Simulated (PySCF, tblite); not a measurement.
Compound: C₃H₁₁NOSi₂.
Atom-mapped SMILES: `[OH:1][SiH2:2][N:3]1[CH2:4][CH2:5][SiH2:6][CH2:7]1` (hydrogens: H8 on O1; H9, H10 on Si2; H11, H12 on C4; H13, H14 on C5; H15, H16 on Si6; H17, H18 on C7)

Structure optimised with GFN2-xTB, isolated species.

Problem. What internal coordinates does the optimisation give?

Solution. 
```tsv
bond	length (Å)	order
O1–Si2	1.626	single
Si2–N3	1.716	single
N3–C4	1.441	single
C4–C5	1.535	single
C5–Si6	1.904	single
Si6–C7	1.911	single
N3–C7	1.452	single
O1–H8	0.953	single
Si2–H9, Si2–H10	1.463	single
C4–H11	1.091	single
C4–H12	1.102	single
C5–H13, C5–H14	1.089	single
Si6–H15, Si6–H16	1.465	single
C7–H17	1.089	single
C7–H18	1.099	single
```

Bonds in one row agree within 0.01 Å and their mean is given. Orders are formal, as drawn. A selection of angles:
```tsv
angle	degrees
Si2–O1–H8	120.3
O1–Si2–N3	109.5
O1–Si2–H9	99.8
O1–Si2–H10	112.4
N3–Si2–H9	117.3
N3–Si2–H10	104.6
H9–Si2–H10	113.4
Si2–N3–C4	123.5
Si2–N3–C7	122.8
C4–N3–C7	110.1
N3–C4–C5	108.4
N3–C4–H11	109.1
C5–C4–H11	112.1
C5–C4–H12	109.1
H11–C4–H12	107.9
C4–C5–Si6	102.9
C4–C5–H13	109.4
C4–C5–H14	110.9
Si6–C5–H13	111.1
Si6–C5–H14	115.2
H13–C5–H14	107.3
C5–Si6–C7	92.0
C5–Si6–H15	113.0
C7–Si6–H15	113.1
H15–Si6–H16	111.1
Si6–C7–H17	115.0
Si6–C7–H18	111.1
N3–C7–Si6	103.8
N3–C7–H17	109.3
N3–C7–H18	110.7
H17–C7–H18	106.9
```

Dihedral angles: O1–Si2–N3–C4 164° (antiperiplanar); Si2–N3–C4–C5 -147° (anticlinal); N3–C4–C5–Si6 -37° (synclinal); C4–C5–Si6–C7 11° (synperiplanar); C5–Si6–C7–N3 16° (synperiplanar); Si2–N3–C7–Si6 159° (antiperiplanar); H8–O1–Si2–N3 -54° (synclinal). The mirror-image conformer, all signs reversed, is as good.

The 5-membered ring N3–C4–C5–Si6–C7 has internal angles of 92.0° to 110.1° (sum 517°, against 540° for a flat polygon); it is puckered, 0.19 Å rms from its mean plane, widest ring torsion 54°. Of the pairs four or more bonds apart, O1···H17 is among the closest relative to their van der Waals radii: 2.69 Å, 99 % of the sum of Bondi's values. Si2 (oxygen-bound silicon) is distorted tetrahedral (angles from 99.8° to 117.3°). Si6 (SiH2 silicon) has angles from 92.0° to 113.9°. N3 (silicon-bound nitrogen) is almost planar (angles 123.5°, 122.8° and 110.1°, sum 356.5°, 0.17 Å off the plane of its three neighbours). O1 (silanol oxygen) is bent (angle 120.3°).

Point group: C1 (no symmetry element, even within 0.4 Å). Its GFN2-xTB frequencies are all real (lowest 63 cm⁻¹). The numbers are those of one conformer (H–O1–Si2–N3 -54°, O1–Si2–N3–C4 164°, Si2–N3–C4–C5 -147°, N3–C4–C5–Si6 -37°, C4–C5–Si6–C7 11°, C5–Si6–C7–N3 16°). 2 starts were optimised and ended at 0.00 and 0.39 kcal/mol (GFN2-xTB); the lowest of these is shown.

All values are computed, not measured.

Time and hardware: one of the runs behind this, the PBE0/pcSseg-1 NMR shielding run (18 atoms in its input), needed 49 s of wall time on one thread (processor not recorded).
